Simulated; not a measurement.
Caution: the restricted solution is unstable towards spin-unrestricted or complex orbitals, so a lower solution exists and this singlet may not be the ground state.  By single points with B3LYP-D3(BJ)/def2-SVP this is an excited spin state. Its broken-symmetry solution at this geometry lies 0.35 eV above the relaxed state of multiplicity 3. def2 core potentials replace the inner electrons of Sn.

B3LYP has the VWN-RPA correlation part, as in Gaussian. 

# neutral split-vacancy SnV centre in an H-ended diamond cluster, multiplicity 1 (charge 0, multiplicity 1)

Method: B3LYP-D3(BJ)/def2-SVP // PBE-D3(BJ)/def2-SVP.

```json
{
  "HOMO": "-3.54 eV",
  "dipole_moment": "0.00 D",
  "LUMO": "-3.02 eV",
  "HOMO–LUMO gap": "0.52 eV",
  "fall_of_the_energy_when_the_singlet_is_solved_spin_unrestricted": "0.468 eV",
  "<S²> of the broken-symmetry singlet": "0.985",
  "total_energy": "-31191.51 eV"
}
```

Bonds (Å): C1–C7 1.521, C1–C11 1.540, C1–H25 1.105, C1–Sn55 2.235, C2–C8 1.521, C2–C12 1.540, C2–H26 1.106, C2–Sn55 2.235, C3–C9 1.532, C3–C10 1.532, C3–H27 1.107, C3–Sn55 2.189, C4–C15 1.532, C4–C16 1.532, C4–H28 1.107, C4–Sn55 2.189, C5–C13 1.540, C5–C17 1.521, C5–H29 1.105, C5–Sn55 2.235, C6–C14 1.540, C6–C18 1.521, C6–H30 1.106, C6–Sn55 2.235, C7–C9 1.560, C7–C19 1.568, C7–H31 1.118, C8–C10 1.560, C8–C19 1.568, C8–H32 1.118, C9–C20 1.566, C9–H33 1.120, C10–C21 1.566, C10–H34 1.120, C11–C13 1.545, C11–C22 1.571, C11–H35 1.121, C12–C14 1.545, C12–C23 1.571, C12–H36 1.121, C13–C20 1.571, C13–H37 1.121, C14–C21 1.571, C14–H38 1.121, C15–C17 1.560, C15–C22 1.567, C15–H39 1.120, C16–C18 1.560, C16–C23 1.566, C16–H40 1.120, C17–C24 1.568, C17–H41 1.118, C18–C24 1.568, C18–H42 1.118, C19–H43 1.112, C19–H44 1.111, C20–H45 1.111, C20–H46 1.112, C21–H47 1.111, C21–H48 1.112, C22–H49 1.111, C22–H50 1.112, C23–H51 1.111, C23–H52 1.112, C24–H53 1.112, C24–H54 1.111. Angles (°): C7–C1–C11 124.5, C7–C1–H25 114.1, C7–C1–Sn55 95.2, C11–C1–H25 113.4, C11–C1–Sn55 93.1, H25–C1–Sn55 111.2, C8–C2–C12 124.5, C8–C2–H26 114.1, C8–C2–Sn55 95.3, C12–C2–H26 113.4, C12–C2–Sn55 93.0, H26–C2–Sn55 111.2, C9–C3–C10 122.9, C9–C3–H27 112.6, C9–C3–Sn55 97.2, C10–C3–H27 112.6, C10–C3–Sn55 97.3, H27–C3–Sn55 111.2, C15–C4–C16 122.9, C15–C4–H28 112.6, C15–C4–Sn55 97.3, C16–C4–H28 112.6, C16–C4–Sn55 97.2, H28–C4–Sn55 111.2, C13–C5–C17 124.5, C13–C5–H29 113.4, C13–C5–Sn55 93.0, C17–C5–H29 114.1, C17–C5–Sn55 95.3, H29–C5–Sn55 111.2, C14–C6–C18 124.5, C14–C6–H30 113.4, C14–C6–Sn55 93.1, C18–C6–H30 114.1, C18–C6–Sn55 95.2, H30–C6–Sn55 111.2, C1–C7–C9 109.8, C1–C7–C19 112.2, C1–C7–H31 109.6, C9–C7–C19 110.0, C9–C7–H31 108.9, C19–C7–H31 106.3, C2–C8–C10 109.8, C2–C8–C19 112.1, C2–C8–H32 109.7, C10–C8–C19 110.0, C10–C8–H32 108.8, C19–C8–H32 106.3, C3–C9–C7 107.6, C3–C9–C20 110.7, C3–C9–H33 113.8, C7–C9–C20 109.6, C7–C9–H33 107.9, C20–C9–H33 107.1, C3–C10–C8 107.5, C3–C10–C21 110.7, C3–C10–H34 113.8, C8–C10–C21 109.6, C8–C10–H34 108.0, C21–C10–H34 107.1, C1–C11–C13 109.1, C1–C11–C22 113.3, C1–C11–H35 109.0, C13–C11–C22 110.6, C13–C11–H35 108.5, C22–C11–H35 106.2, C2–C12–C14 109.1, C2–C12–C23 113.3, C2–C12–H36 109.1, C14–C12–C23 110.6, C14–C12–H36 108.5, C23–C12–H36 106.2, C5–C13–C11 109.1, C5–C13–C20 113.3, C5–C13–H37 109.1, C11–C13–C20 110.6, C11–C13–H37 108.5, C20–C13–H37 106.2, C6–C14–C12 109.1, C6–C14–C21 113.3, C6–C14–H38 109.0, C12–C14–C21 110.6, C12–C14–H38 108.5, C21–C14–H38 106.2, C4–C15–C17 107.5, C4–C15–C22 110.7, C4–C15–H39 113.8, C17–C15–C22 109.6, C17–C15–H39 108.0, C22–C15–H39 107.1, C4–C16–C18 107.6, C4–C16–C23 110.7, C4–C16–H40 113.8, C18–C16–C23 109.6, C18–C16–H40 107.9, C23–C16–H40 107.1, C5–C17–C15 109.8, C5–C17–C24 112.1, C5–C17–H41 109.7, C15–C17–C24 110.0, C15–C17–H41 108.9, C24–C17–H41 106.3, C6–C18–C16 109.8, C6–C18–C24 112.2, C6–C18–H42 109.6, C16–C18–C24 110.0, C16–C18–H42 108.9, C24–C18–H42 106.3, C7–C19–C8 117.6, C7–C19–H43 108.9, C7–C19–H44 107.1, C8–C19–H43 109.0, C8–C19–H44 107.1, H43–C19–H44 106.5, C9–C20–C13 118.7, C9–C20–H45 108.5, C9–C20–H46 107.9, C13–C20–H45 108.3, C13–C20–H46 106.6, H45–C20–H46 106.2, C10–C21–C14 118.6, C10–C21–H47 108.6, C10–C21–H48 107.8, C14–C21–H47 108.3, C14–C21–H48 106.6, H47–C21–H48 106.2, C11–C22–C15 118.6, C11–C22–H49 108.3, C11–C22–H50 106.6, C15–C22–H49 108.6, C15–C22–H50 107.8, H49–C22–H50 106.2, C12–C23–C16 118.6, C12–C23–H51 108.3, C12–C23–H52 106.6, C16–C23–H51 108.6, C16–C23–H52 107.9, H51–C23–H52 106.2, C17–C24–C18 117.6, C17–C24–H53 109.0, C17–C24–H54 107.1, C18–C24–H53 108.9, C18–C24–H54 107.1, H53–C24–H54 106.5, C1–Sn55–C2 89.2, C1–Sn55–C3 89.2, C1–Sn55–C4 90.8, C1–Sn55–C5 90.8, C1–Sn55–C6 180.0, C2–Sn55–C3 89.1, C2–Sn55–C4 90.9, C2–Sn55–C5 180.0, C2–Sn55–C6 90.8, C3–Sn55–C4 180.0, C3–Sn55–C5 90.9, C3–Sn55–C6 90.8, C4–Sn55–C5 89.1, C4–Sn55–C6 89.2, C5–Sn55–C6 89.2.
Charge 0, spin multiplicity 1.
